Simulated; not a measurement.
Total energies of MoO octamethylporphyrin (C28H28MoN4O) from the program at r2SCAN-D4/def2-SVP, gas phase (1 Eh = 27.2114 eV = 2625.5 kJ/mol). The reference geometry is relaxed at PBE-D4/def2-SVP.

```
                state                    geometry  energy (Eh)
     charge 0 singlet                   reference  -1444.81737
     charge 1 doublet                   reference  -1444.63069
    charge -1 doublet                   reference  -1444.86494
     charge 0 triplet  relaxed at PBE-D4/def2-SVP  -1444.80895
free C atom (triplet)                           –    -37.78739
free N atom (quartet)                           –    -54.51540
free H atom (doublet)                           –     -0.49921
free Mo atom (septet)                           –    -68.13201
free O atom (triplet)                           –    -74.96359
```

In the def2 sets Mo takes a core potential; there is no spin–orbit coupling. Single mean-field runs in def2-SVP are fitted with def2-universal-jkfit.

Question: Work out the vertical ionisation energy to the doublet.

Answer: E(charge 1 doublet) − E(charge 0 singlet) = -1444.63069 − (-1444.81737) = 0.18668 Eh = 5.08 eV. For comparison, −ε of the highest occupied level is 3.17 eV at this level, 1.91 eV less.

Question: Work out the vertical electron affinity, to the doublet.

Answer: E(charge 0 singlet) − E(charge -1 doublet) = -1444.81737 − (-1444.86494) = 0.04757 Eh = 1.29 eV. The basis lacks diffuse functions, which makes affinities too small.

Question: Give the fundamental gap IE − EA, the Mulliken electronegativity (IE + EA)/2 and the hardness (IE − EA)/2.

Answer: From the values in Eh: IE − EA = 0.18668 − 0.04757 = 0.13911 Eh = 3.79 eV; (IE + EA)/2 = 3.19 eV; (IE − EA)/2 = 1.89 eV. The HOMO–LUMO gap of the same run is 0.38 eV, 3.41 eV smaller than the fundamental gap.

Question: Which of the charge 0 states is lowest, and how far above it are the others?

Answer: The singlet. triplet: -1444.80895 − (-1444.81737) = 0.00842 Eh = 22.1 kJ/mol.

Question: What is the binding energy per atom against free atoms?

Answer: Atoms: 28 × (-37.78739) + 4 × (-54.51540) + 28 × (-0.49921) + 1 × (-68.13201) + 1 × (-74.96359) = -1433.18200 Eh. Binding: -1433.18200 − (-1444.81737) = 11.63537 Eh = 316.61 eV, or 5.11 eV for each of 62 atoms (no zero-point energy, no counterpoise term).

This restricted singlet of an open-shell metal (gap down to 0.38 eV) wasn't tested against broken symmetry. At r2SCAN-D4/def2-SVP the charge -1 doublet is spin-contaminated (final ⟨S²⟩ up to 0.98, 0.75 for a pure state). At r2SCAN-D4/def2-SVP the highest occupied level of the charge -1 doublet lies above zero (up to 0.25 eV). By energy differences its removal costs 1.29 eV (vertical, to the charge 0 singlet, at r2SCAN-D4/def2-SVP); self-interaction error and the lack of diffuse functions both raise the level.

Time and hardware: 4 timed runs behind this (r2SCAN-D4/def2-SVP single point; inputs of 62 atoms) took 9 to 19 s of wall time each, on one NVIDIA H100 GPU, with 2 threads of AMD EPYC 7R13. Launch command: `dft run in.yaml --threads 2 --pin off --events-out ev --progress --plain --max-ram 22528MiB --backend cuda --devices 0, --max-vram 18GiB`. The hosts and some GPUs were shared, so the times are rough. The program was a development build.
